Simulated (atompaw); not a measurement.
## LDA (PW92) PAW (atompaw) dataset for uranium, scalar-relativistic all-electron reference.

Input for atompaw 4.2.0.5:

```
U 92
LDA-PW scalarrelativistic loggrid 2001 logderivrange -9 5 351
7 7 6 5 0 0
7 0 1.75
7 1 0
6 2 1
5 3 3
0 0 0
c
c
c
c
c
v
v
c
c
c
c
v
v
c
c
v
v
c
v
3
2.75 2.75 2.50 2.10
n
n
n
y
0.05
n
custom rrkj gramschmidtortho gaussian
4 -0.5 troulliermartins
2.65
2.75
2.20
2.75
1.20
1.45
1.30
1.30
PWSCFOUT
UPFDX 0.0125d0 UPFXMIN -7.d0 UPFZMESH 92.d0
END
```

Command:

```bash
atompaw < U.input > U.log
```

The program printed (summary file):

```
Completed calculations for U (AE)

 Exchange-correlation type: LDA, Perdew-Wang correlation

 Radial integration grid is logarithmic
 r0 =   7.5405733E-05 h =   6.9373274E-03   n =      2001 rmax =   8.0000000E+01

 Scalar relativistic calculation

 AEatom converged in  36 iterations
   nz     =  92.00
   delta  =       1.531244013958E-14

 All Electron Orbital energies:
  n  l      occupancy      energy
  1  0      2.0000000E+00 -8.5277608E+03
  2  0      2.0000000E+00 -1.5946484E+03
  3  0      2.0000000E+00 -4.0267197E+02
  4  0      2.0000000E+00 -1.0262739E+02
  5  0      2.0000000E+00 -2.2917788E+01
  6  0      2.0000000E+00 -3.6400228E+00
  7  0      1.7500000E+00 -4.1365448E-01
  2  1      6.0000000E+00 -1.3244405E+03
  3  1      6.0000000E+00 -3.2771501E+02
  4  1      6.0000000E+00 -7.8152064E+01
  5  1      6.0000000E+00 -1.5331459E+01
  6  1      6.0000000E+00 -1.8230852E+00
  7  1      0.0000000E+00 -1.6308469E-01
  3  2      1.0000000E+01 -2.6282274E+02
  4  2      1.0000000E+01 -5.3585088E+01
  5  2      1.0000000E+01 -7.3815815E+00
  6  2      1.0000000E+00 -2.7869781E-01
  4  3      1.4000000E+01 -2.7525687E+01
  5  3      3.0000000E+00 -3.6116111E-01

 Total energy
   Total                    :   -55930.11482301331853

 ---
 Completed calculations for U (SC)

 Exchange-correlation type: LDA, Perdew-Wang correlation

 Radial integration grid is logarithmic
 r0 =   7.5405733E-05 h =   6.9373274E-03   n =      2001 rmax =   8.0000000E+01

 Scalar relativistic calculation

 SCatom converged in   5 iterations
   nz     =  92.00
   delta  =       3.742228169662E-16

 Valence Electron Orbital energies:
  n  l      occupancy      energy
   6  0      2.0000000E+00 -3.6400228E+00
   7  0      1.7500000E+00 -4.1365448E-01
   6  1      6.0000000E+00 -1.8230852E+00
   7  1      0.0000000E+00 -1.6308469E-01
   5  2      1.0000000E+01 -7.3815815E+00
   6  2      1.0000000E+00 -2.7869781E-01
   5  3      3.0000000E+00 -3.6116111E-01

 Total energy
   Total                    :   -55930.11482295356109
   Valence                  :    -1302.74592192114096

 PAW parameters:
       lmax =            3
         rc =    2.7659841949036856
        irc =         1516
   rc_shape =    2.7659841949036856
    rc_vloc =    2.5099708882229912
    rc_core =    2.1103045633018152
   Vloc: Norm-conserving Troullier-Martins with l= 4;e=  -5.0000E-01
   Projector type: RRKJ pseudization + Gram-Schmidt ortho.
   Gaussian compensation charge shape with gausstol =   1.0000E-04

 Number of basis functions     8
 No.   n  nodes  l      Energy         Cp coeff         Occ
  1    6    5    0   -0.3640023E+01  0.1000000E+01  0.2000000E+01
  2    7    6    0   -0.4136545E+00 -0.5607139E-01  0.1750000E+01
  3    6    4    1   -0.1823085E+01  0.1000000E+01  0.6000000E+01
  4    7    5    1   -0.1630847E+00 -0.6990637E-01  0.0000000E+00
  5    5    2    2   -0.7381581E+01  0.1000000E+01  0.1000000E+02
  6    6    3    2   -0.2786978E+00  0.3088600E+00  0.1000000E+01
  7    5    1    3   -0.3611611E+00  0.1000000E+01  0.3000000E+01
  8  999    2    3    0.5000000E-01 -0.9976120E-03  0.0000000E+00

 Eigenvalues of overlap operator (in the basis of projectors):
    1        3.02945711E-02
    2        1.11156196E-01
    3        1.57234547E-01
    4        1.82943980E-01
    5        1.14430510E+00
    6        2.41705739E+00
    7        5.48896582E+00
    8        8.83673965E+00

 Orbital leakage outside PAW augmentation regions
   orb  is_core?  %out_of_sphere
   1 0    T           0.00
   2 0    T           0.00
   3 0    T           0.00
   4 0    T           0.00
   5 0    T           0.00
   6 0    F           1.19
   7 0    F          83.41
   2 1    T           0.00
   3 1    T           0.00
   4 1    T          -0.00
   5 1    T           0.00
   6 1    F           7.47
   7 1    F          95.67
   3 2    T           0.00
   4 2    T           0.00
   5 2    F           0.01
   6 2    F          55.36
   4 3    T           0.00
   5 3    F           6.45

 Summary of PAW energies
   Total valence energy     :  -1302.74852323830146
   Smooth energy            :    166.28649423573268
   One center               :  -1469.03501747403425
   Smooth kinetic           :    195.57517125231905
   Vloc energy              :    -15.50610472196087
   Smooth exch-corr         :    -40.19021021793155
   One-center xc            :   -875.75881205535131

  Detected negative values for pseudo core + nhat
    which may cause trouble
  Please try reducing rc_core and or adjusting compensation charge shape
```

Note: ghost state, extra bound levels that the all-electron valence spectrum of the same l lacks: s at -11.6 eV. A true bound ghost makes a file unfit for plane-wave use.

The run took about 11 s on one core of a shared server CPU.
